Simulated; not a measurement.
Values are calculated unless marked as measured or tabulated.
All-electron atom: In3+ in [Kr] 4d9.5 5s0.5 (fractional occupations, a model configuration). Code: a radial shooting solver on a logarithmic mesh with Libxc functionals. Model: scalar-relativistic Kohn-Sham, BLYP, spin-unpolarised, spherical densities, finite nucleus; Fermi nuclear charge, rms radius 4.6156 fm.

Local quantities along the radius. ELF = 1/(1 + alpha^2) is the electron localisation function; alpha = (tau - tau_W)/tau_unif compares the Pauli kinetic energy density with that of the uniform gas. tau is taken from the large components.

```
   r/bohr * ELF (the largest magnitude, 0.999, reaches the edge; | marks zero)
 0.001182 |                                                      *
 0.001565 |                                                      *
  0.00207 |                                                      *
 0.002739 |                                                      *
 0.003624 |                                                      *
 0.004795 |                                                      *
 0.006345 |                                                      *
 0.008395 |                                                      *
  0.01111 |                                                      *
   0.0147 |                                                     *
  0.01945 |                                                   *
  0.02573 |                                          *
  0.03404 |                         *
  0.04504 |                *
   0.0596 |                         *
  0.07885 |                                      *
   0.1043 |                                        *
    0.138 |                         *
   0.1827 |                 *
   0.2417 |                                 *
   0.3198 |                                         *
   0.4265 |                           *
   0.5643 |         *
   0.7467 |                                  *
   0.9879 |                                         *
    1.307 |                               *
     1.73 |              *
    2.288 |    *
    3.028 | *
    4.006 |*
    5.301 *
```

On this mesh the ELF has minima near r = 0.045, 0.18, 0.56 bohr, which separate the shells, and maxima near 0.091 (0.76), 0.32 (0.77), 0.99 (0.76).

The calculation behind this took 0.19 s on one thread of Intel Xeon Platinum 8259CL. The host was shared with other jobs.
